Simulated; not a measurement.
K+, configuration [He] 2s2 2p5 3s2 3p6 4f1 (not the ground configuration).

Calculated with a radial shooting solver on a logarithmic mesh with Libxc functionals: scalar-relativistic Kohn-Sham, LDA (Slater exchange, VWN5 correlation), spin-polarised, spherical densities, point nucleus; open shells are filled with parallel spins first.

Energy parts (hartree):
| part | energy |
|---|---|
| total | -589.22247 |
| kinetic | 592.45728 |
| electron-nucleus | -1384.90264 |
| Hartree | 233.33357 |
| exchange-correlation | -30.11069 |

Orbitals (lengths in bohr, moments of r in powers of bohr; <r^-3> diverges for s and p1/2):
orbital  occ.  eigenvalue (hartree)    <r^-3>   <1/r>
1s up       1             -131.5170         -   18.67
1s down     1             -131.4096         -   18.68
2s up       1             -14.71683         -   3.869
2s down     1             -14.55652         -   3.855
2p up       3             -12.18323     163.0   3.785
2p down     2             -11.99841     161.9   3.771
3s up       1              -2.08163         -   1.187
3s down     1              -2.06487         -   1.181
3p up       3              -1.44385     18.69   1.073
3p down     3              -1.42803     18.46   1.066
4f up       1              -0.09456  0.003373  0.1289
4f down     0              -0.08255  0.003033  0.1231

The highest occupied level is 4f up at -2.573 eV. Spin moment in Bohr magnetons: 2. The density falls to 0.001 e/bohr^3 at r = 3.05 bohr. Summed over all electrons, <r^2> = 99.63 bohr^2, which gives a Langevin (diamagnetic) susceptibility term of -78.9 x 10^-6 cm^3/mol.

Timing: the calculation behind this needed 0.12 s of wall time on one thread (processor not recorded).
